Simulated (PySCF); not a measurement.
Someone meant to run CAMB3LYP/cc-pVDZ run with PySCF on BF$_{3}$, triplet, at a GFN2-xTB geometry (a higher spin typed on purpose: for a closed-shell molecule this is an excited state).

PySCF was given this input:
```python
from pyscf import gto, scf, dft

mol = gto.M(
    atom='''
B    -0.129074    0.204068    0.477681
F    -1.051548   -0.737717   -0.080045
F     0.017881    1.141623   -0.593938
F     1.105375   -0.517277    0.408605
''',
    basis='cc-pvdz',
    charge=0,
    spin=2,
    verbose=4,
)

mf = dft.UKS(mol)
mf.xc = 'camb3lyp'
mf.omega = 0
mf.kernel()
```

What the program printed (banner, timings and long lists left out):

```
PySCF version 2.14.0

[INPUT] verbose = 4
[INPUT] num. atoms = 4
[INPUT] num. electrons = 32
[INPUT] charge = 0
[INPUT] spin (= nelec alpha-beta = 2S) = 2
[INPUT] symmetry False subgroup None
[INPUT] Mole.unit = angstrom
[INPUT] Symbol           X                Y                Z      unit          X                Y                Z       unit  Magmom
[INPUT]  1 B     -0.129074000000   0.204068000000   0.477681000000 AA   -0.243914509802   0.385632630788   0.902686264908 Bohr   0.0
[INPUT]  2 F     -1.051548000000  -0.737717000000  -0.080045000000 AA   -1.987137726834  -1.394083087436  -0.151263127641 Bohr   0.0
[INPUT]  3 F      0.017881000000   1.141623000000  -0.593938000000 AA    0.033790192833   2.157354807504  -1.122380154972 Bohr   0.0
[INPUT]  4 F      1.105375000000  -0.517277000000   0.408605000000 AA    2.088856014941  -0.977511860537   0.772151543128 Bohr   0.0

nuclear repulsion = 107.764841238254
number of shells = 20
number of NR pGTOs = 104
number of NR cGTOs = 56
basis = cc-pvdz
ecp = {}

******** <class 'pyscf.dft.uks.UKS'> ********
method = UKS
initial guess = minao
damping factor = 0
level_shift factor = 0
DIIS = <class 'pyscf.scf.diis.CDIIS'>
diis_start_cycle = 1
diis_space = 8
diis_damp = 0
SCF conv_tol = 1e-09
SCF conv_tol_grad = None
SCF max_cycles = 50
direct_scf = True
direct_scf_tol = 1e-13
number electrons alpha = 17  beta = 15
XC library pyscf.dft.libxc version 7.1.2
    S. Lehtola, C. Steigemann, M. J. T. Oliveira, and M. A. L. Marques,  SoftwareX 7, 1–5 (2018)
XC functionals = camb3lyp
    T. Yanai, D. P. Tew, and N. C. Handy,  Chem. Phys. Lett. 393, 51 (2004)
radial grids:
    Treutler-Ahlrichs [JCP 102, 346 (1995); DOI:10.1063/1.469408] (M4) radial grids

becke partition: Becke, JCP 88, 2547 (1988); DOI:10.1063/1.454033
pruning grids: <function nwchem_prune>
grids dens level: 3
symmetrized grids: False
atomic radii adjust function: <function treutler_atomic_radii_adjust>
small_rho_cutoff = 0
Set gradient conv threshold to 3.16228e-05
tot grids = 56832
init E= -337.405674030939

cycle= 1 E= -337.222664077128  delta_E= 0.183  |g|= 0.707  |ddm|= 1.53
cycle= 2 E= -337.345097855518  delta_E= -0.122  |g|= 0.485  |ddm|= 0.766
cycle= 3 E= -337.422712091215  delta_E= -0.0776  |g|= 0.0382  |ddm|= 0.262
cycle= 4 E= -337.424622828911  delta_E= -0.00191  |g|= 0.00649  |ddm|= 0.101
cycle= 5 E= -337.424673482084  delta_E= -5.07e-05  |g|= 0.00142  |ddm|= 0.0169
cycle= 6 E= -337.424675110997  delta_E= -1.63e-06  |g|= 0.000537  |ddm|= 0.00235
cycle= 7 E= -337.424675207898  delta_E= -9.69e-08  |g|= 0.000476  |ddm|= 0.000633
cycle= 8 E= -337.424675289492  delta_E= -8.16e-08  |g|= 7.99e-05  |ddm|= 0.000277
cycle= 9 E= -337.424675303414  delta_E= -1.39e-08  |g|= 0.000102  |ddm|= 0.000181
cycle= 10 E= -337.424675311326  delta_E= -7.91e-09  |g|= 0.000113  |ddm|= 9e-05
cycle= 11 E= -337.424675277521  delta_E= 3.38e-08  |g|= 4.26e-05  |ddm|= 0.000545
cycle= 12 E= -337.424675273085  delta_E= 4.44e-09  |g|= 1.09e-05  |ddm|= 0.00026
cycle= 13 E= -337.424675273054  delta_E= 3.1e-11  |g|= 5.36e-06  |ddm|= 3.52e-05
Extra cycle  E= -337.424675273065  delta_E= -1.07e-11  |g|= 6.27e-06  |ddm|= 7.49e-06
converged SCF energy = -337.424675273065  <S^2> = 2.0221643  2S+1 = 3.01474
```

Task: Why isn't this the intended calculation, and what should change?

Result: mf.omega = 0 was set on a range-separated functional. The run ends without an error, but with the wrong result: -337.42468 Eh against -324.19677 Eh for the correct input (-13.23 Eh). Signs: <S^2> 2.02 in place of 2.01. Mend: drop the line.
```diff
 mf.xc = 'camb3lyp'
-mf.omega = 0
 mf.kernel()
```
